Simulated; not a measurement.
Reactions of `OC(F)[SiH2]Br`.

Program: an electronic-structure code. Geometries: PBE0-D4/def2-TZVP. ΔE: electronic, gas phase. CCSD(T)/CBS is the MP2 limit (def2-TZVPP, def2-QZVPP) plus CCSD(T) − MP2 in def2-TZVPP, frozen cores. This one scheme is used for every species, atoms too. Functionals use def2-TZVPP. Open shells (•) are unrestricted, without spin–orbit coupling. Spin–orbit coupling would lower the free atoms: a little for C, F, O, Si; clearly for Br. For Br outer-core shells are correlated without core-valence functions, so the limit isn't a true one: a few kJ/mol of doubt a bond, and 10 to 20 or more in all where bonds break to atoms. Scalar relativity is left out up to krypton. Each species was taken in one conformer, which may not be the lowest.

| reaction | CCSD(T)/CBS(def2) (eV) |
| --- | --- |
| `OC(F)[SiH2]Br` + H₂ → `OC[SiH2]Br` + H–F | -0.87 |
| `OC(F)[SiH2]Br` + CH₄ → `C[SiH2]C(O)F` + HBr | 1.01 |
| `OC(F)[SiH2]Br` + H₂ → `FC[SiH2]Br` + H₂O | -0.82 |
| `OC(F)[SiH2]Br` → Br• + C• + F• + 4 H• + O• + Si• | ? |
| `OC(F)[SiH2]Br` + `[NH2][AlH2]` → `[AlH2][NH][SiH2]Br` + `OCF` | -1.02 |
| `OC(F)[SiH2]Br` + SiH₄ → `OC(F)[SiH2][SiH3]` + HBr | 0.99 |
| `OC(F)[SiH2]Br` + BH₃ → `B[SiH2]C(O)F` + HBr | 1.14 |
| `OC(F)[SiH2]Br` + H₂S → `OC(F)[SiH2]S` + HBr | 0.30 |
| `OC(F)[SiH2]Br` + `CF` → `FC[SiH2]Br` + `OCF` | ? |
| `OC(F)[SiH2]Br` + `C=CCl` → `OC(F)[SiH3]` + `C=C(Cl)Br` | ? |

(1) Fill in the missing values. (Best estimate.)

Largest T1 diagnostic: 0.013, for `OC(F)[SiH2][SiH3]`.

Answers

(1) The calculation gave: `OC(F)[SiH2]Br` → Br• + C• + F• + 4 H• + O• + Si•: +31.99 eV; `OC(F)[SiH2]Br` + `CF` → `FC[SiH2]Br` + `OCF`: -0.11 eV; `OC(F)[SiH2]Br` + `C=CCl` → `OC(F)[SiH3]` + `C=C(Cl)Br`: +1.66 eV.

Wall times of runs on species here (2 to 12 atoms): PBE0-D4/def2-TZVPP single point (22 runs), 0.05 to 3.5 s each; CCSD(T)/def2-TZVPP single point (22 runs), 0.1 s to 3.7 min each; PBE0-D4/def2-TZVP relaxation (22 runs), 0.15 to 49 s each; MP2/def2-QZVPP single point (11 runs), 4.3 to 26 s each. They ran on 2 to 4 threads of various AMD EPYC, Arm Neoverse and Intel Xeon processors (where recorded). Some hosts were shared with other jobs. The program was a development build.
